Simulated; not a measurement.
Input (PBE0/def2-TZVP):

Input:
```yaml
crystal:
  periodic: [false, false, false]
  atoms:
    - {symbol: C, position_ang: [-2.42956915, 0.23161949, -0.22362836]}
    - {symbol: C, position_ang: [-1.02485410, 0.41971847, 0.35357583]}
    - {symbol: C, position_ang: [-0.01323258, -0.33430258, -0.50003007]}
    - {symbol: S, position_ang: [1.66925762, -0.19644793, 0.26799349]}
    - {symbol: H, position_ang: [-2.72075701, -0.81937018, -0.22368972]}
    - {symbol: H, position_ang: [-3.15000360, 0.77896397, 0.38257465]}
    - {symbol: H, position_ang: [-2.49480775, 0.60946303, -1.24472208]}
    - {symbol: H, position_ang: [-0.77171117, 1.48264684, 0.37504922]}
    - {symbol: H, position_ang: [-0.99174765, 0.05270141, 1.38202476]}
    - {symbol: H, position_ang: [0.06069889, 0.03953640, -1.51904958]}
    - {symbol: H, position_ang: [-0.19531939, -1.40974798, -0.51169328]}
    - {symbol: H, position_ang: [1.90783705, 1.11569498, 0.04633173]}
    - {symbol: H, position_ang: [2.45362390, -0.60893391, -0.75422594]}
basis:
  gaussian:
    orbitals: def2-TZVP
hamiltonian:
  xc: {name: PBE0}
total_charge: 1
```

Output:

```
Functional definition: PBE0
integrals: 0.10 GiB planned
1207 factors; their error is unknown
mean field: 0.91 GiB planned
mean field evaluation 1: about -14063.1133 eV, gradient 8.2e1 eV
mean field evaluation 2: about -14001.0504 eV, gradient 1.6e2 eV
mean field evaluation 4: about -14079.2062 eV, gradient 9.6e0 eV
mean field evaluation 8: about -14079.4051 eV, gradient 1.7e-1 eV
mean field evaluation 16: about -14079.4058 eV, gradient 1.3e-4 eV
mean field -14079.40583097 eV, -517.4086209240 hartree, gradient 3.9e-5 eV, S^2 0.000000; 0 other end points of the search recorded, 0 dependent functions left out
reference -14079.40586093 eV, -517.4086220251 hartree; 21, 21 occupied and 163, 163 virtual orbitals, 1207 factors
Total energy: -14079.40586093 eV, -517.4086220251 hartree
```
